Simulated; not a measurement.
`BN=CO` + `[NH2][GaH2]` → `B[NH][GaH2]` + `N=CO` at 400 K and 1 bar (ligand exchange at a B–N bond).

Calculated with an electronic-structure code (gas phase, PBE0-D4/def2-TZVP geometries, no zero-point term in ΔE). CCSD(T)/CBS is the MP2 limit (def2-TZVPP, def2-QZVPP) plus CCSD(T) − MP2 in def2-TZVPP, frozen cores. This one scheme is used for every species. For Ga outer-core shells are correlated without core-valence functions, which leaves a few kJ/mol of doubt a bond. Scalar relativity is left out up to krypton. One conformer a species, not always the lowest.

| species | CCSD(T)/CBS energy (Eh) | H − E (kJ/mol) | S (J/(mol·K)) |
| --- | --- | --- | --- |
| `BN=CO` | -195.12883 | 174.3 | 310.6 |
| `[NH2][GaH2]` | -1981.05479 | 122.4 | 284.4 |
| `B[NH][GaH2]` | -2006.47671 | 160.2 | 324.5 |
| `N=CO` | -169.71775 | 138.6 | 266.1 |

H − E and S are ideal-gas, rigid-rotor, harmonic terms from PBE0-D4/def2-TZVP, for one conformer and one mirror image of each species. 1 Eh = 2625.50 kJ/mol, R = 8.31446 J/(mol·K).

By hand: ΔE, ΔH, ΔS and ΔG.

ΔE = (-2006.47671) + (-169.71775) − (-195.12883) − (-1981.05479) = -0.01084 Eh = -28.5 kJ/mol. Δ(H − E) = 160.2 + 138.6 − 174.3 − 122.4 = 2.1, so ΔH = -26.4 kJ/mol. ΔS = 324.5 + 266.1 − 310.6 − 284.4 = -4.4 J/(mol·K). ΔG = -26.4 − 400 × (-4.4)/1000 = -24.6 kJ/mol.

By hand: the equilibrium constant, and the temperature at which ΔG would vanish if ΔH and ΔS stayed fixed.

log₁₀ K = −ΔG/(RT ln 10) = 3.2. ΔG = 0 at ΔH/ΔS = 6000 K, far beyond where these terms or the molecules hold.

The number of gas molecules stays the same, so ΔS is small and ΔH decides. A doubt of 5 kJ/mol in ΔE shifts log₁₀ K by 0.7 here. Other conformers and mirror images would add mixing entropy, several J/(mol·K) or more a flexible species. These are equilibria of isolated gas molecules and say nothing of rates. Largest T1 diagnostic: 0.015 (customary marks: 0.02 for closed shells, 0.045 for open ones).

Wall-clock times of runs on species here (6 to 8 atoms): PBE0-D4/def2-TZVPP single point (4 runs), 0.45 to 3.5 s each on 2 to 4 threads; MP2/def2-QZVPP single point (2 runs), 17 to 22 s each on 2 threads; CCSD(T)/def2-TZVPP single point (4 runs), 2.7 to 69 s each on 2 to 4 threads; CCSD(T)/def2-QZVPP single point (2 runs), 34 s to 9.2 min each on 2 to 4 threads. They ran on various AMD EPYC and Arm Neoverse processors. The hosts were shared, so the times are rough. The program was a development build.
